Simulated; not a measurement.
Values are calculated unless marked as measured or tabulated.
Problem. Spin polarisation of the 7s1 shell in Ac2+. Start: [Rn] 7s(up 0.5, down 0.5); electrons of 7s are moved from spin down to spin up, other shells keep equal spins. Level of theory: scalar-relativistic Kohn-Sham, PBE, spin-polarised, spherical densities, finite nucleus; Fermi nuclear charge, rms radius of each element as measured or else 0.836 A^(1/3) + 0.57 fm (a radial shooting solver on a logarithmic mesh with Libxc functionals). Estimate the energy gained and the exchange splitting at a moment of 1 Bohr magnetons.

Solution. At moment 1 the spin-polarisation energy is -0.174 eV and the 7s exchange splitting 0.825 eV, that is 0.825 eV per Bohr magneton; E = -I m^2/4 would give I = 0.697 eV.

Of two timed runs behind this, the shorter took 0.3 s of wall time and the longer 0.33 s, on one thread (processor not recorded).
